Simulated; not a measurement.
Fm2+, 98 electrons, occupied as [Rn] 5f11.75 7s0.25 (fractional occupations, a model configuration).

Calculated with a radial shooting solver on a logarithmic mesh with Libxc functionals: scalar-relativistic Kohn-Sham, PBE, spin-polarised, spherical densities, point nucleus; open shells are filled with parallel spins first (spin-orbit coupling, left out, can overturn this in heavy ions).

Energy parts (hartree):
| part | energy |
|---|---|
| total | -34732.9271 |
| kinetic | 42689.2797 |
| electron-nucleus | -89579.7764 |
| Hartree | 12708.1104 |
| exchange-correlation | -550.5408 |

Orbitals (lengths in bohr, moments of r in powers of bohr; r(max) is where P^2 peaks; r(90%) holds 90 % of the orbital's charge):
| orbital | occ. | eigenvalue (hartree) | r(max) | <r^4> | r(90%) | <r> |
|---|---|---|---|---|---|---|
| 1s up | 1 | -5255.533 | 0.006887 | 1.227e-07 | 0.0224 | 0.01196 |
| 1s down | 1 | -5255.533 | 0.006887 | 1.227e-07 | 0.0224 | 0.01196 |
| 2s up | 1 | -1015.941 | 0.04214 | 0.00001610 | 0.0788 | 0.05020 |
| 2s down | 1 | -1015.941 | 0.04214 | 0.00001610 | 0.0788 | 0.05020 |
| 2p up | 3 | -814.3662 | 0.03708 | 0.00001625 | 0.0789 | 0.04811 |
| 2p down | 3 | -814.3657 | 0.03708 | 0.00001625 | 0.0789 | 0.04811 |
| 3s up | 1 | -263.5356 | 0.1201 | 0.0005670 | 0.191 | 0.1299 |
| 3s down | 1 | -263.5238 | 0.1201 | 0.0005670 | 0.191 | 0.1299 |
| 3p up | 3 | -208.7158 | 0.1253 | 0.0007310 | 0.204 | 0.1364 |
| 3p down | 3 | -208.7032 | 0.1253 | 0.0007309 | 0.204 | 0.1364 |
| 3d up | 5 | -167.6682 | 0.1029 | 0.0005720 | 0.193 | 0.1247 |
| 3d down | 5 | -167.6582 | 0.1029 | 0.0005719 | 0.193 | 0.1247 |
| 4s up | 1 | -70.68928 | 0.2665 | 0.01099 | 0.399 | 0.2790 |
| 4s down | 1 | -70.68177 | 0.2665 | 0.01099 | 0.399 | 0.2790 |
| 4p up | 3 | -52.87520 | 0.2895 | 0.01610 | 0.439 | 0.3047 |
| 4p down | 3 | -52.86906 | 0.2895 | 0.01610 | 0.439 | 0.3047 |
| 4d up | 5 | -37.23603 | 0.2919 | 0.01977 | 0.464 | 0.3149 |
| 4d down | 5 | -37.22911 | 0.2919 | 0.01976 | 0.464 | 0.3149 |
| 4f up | 7 | -21.42128 | 0.2496 | 0.02009 | 0.467 | 0.3047 |
| 4f down | 7 | -21.41010 | 0.2497 | 0.02006 | 0.467 | 0.3047 |
| 5s up | 1 | -16.68882 | 0.5424 | 0.1790 | 0.797 | 0.5662 |
| 5s down | 1 | -16.65421 | 0.5421 | 0.1785 | 0.797 | 0.5658 |
| 5p up | 3 | -10.99160 | 0.6085 | 0.3068 | 0.913 | 0.6435 |
| 5p down | 3 | -10.94740 | 0.6081 | 0.3059 | 0.913 | 0.6430 |
| 5d up | 5 | -5.64308 | 0.6783 | 0.5914 | 1.08 | 0.7433 |
| 5d down | 5 | -5.59215 | 0.6777 | 0.5909 | 1.08 | 0.7429 |
| 6s up | 1 | -2.82370 | 1.137 | 4.340 | 1.77 | 1.246 |
| 6s down | 1 | -2.77966 | 1.138 | 4.400 | 1.78 | 1.249 |
| 6p up | 3 | -1.51290 | 1.389 | 12.07 | 2.29 | 1.583 |
| 6p down | 3 | -1.48102 | 1.394 | 12.34 | 2.31 | 1.591 |
| 5f up | 7 | -0.80113 | 0.8237 | 4.725 | 1.75 | 1.093 |
| 5f down | 4.75 | -0.75240 | 0.8235 | 5.047 | 1.78 | 1.103 |
| 7s up | 0.25 | -0.60466 | 2.847 | 188.5 | 4.58 | 3.196 |
| 7s down | 0 | -0.58687 | 2.858 | 183.6 | 4.54 | 3.182 |
| 6d up | 0 | -0.51075 | 2.069 | 106.4 | 3.99 | 2.606 |
| 6d down | 0 | -0.49181 | 2.084 | 105.2 | 3.98 | 2.609 |
| 7p up | 0 | -0.39289 | 3.823 | 570.8 | 6.04 | 4.233 |

The highest occupied level is 7s up at -16.454 eV. Spin moment in Bohr magnetons: 2.5. The density falls to 0.001 e/bohr^3 at r = 3.66 bohr. Summed over all electrons, <r^2> = 54.37 bohr^2, which gives a Langevin (diamagnetic) susceptibility term of -43.1 x 10^-6 cm^3/mol.

Cost: the calculation behind this needed 0.49 s of wall time on one thread (processor not recorded).
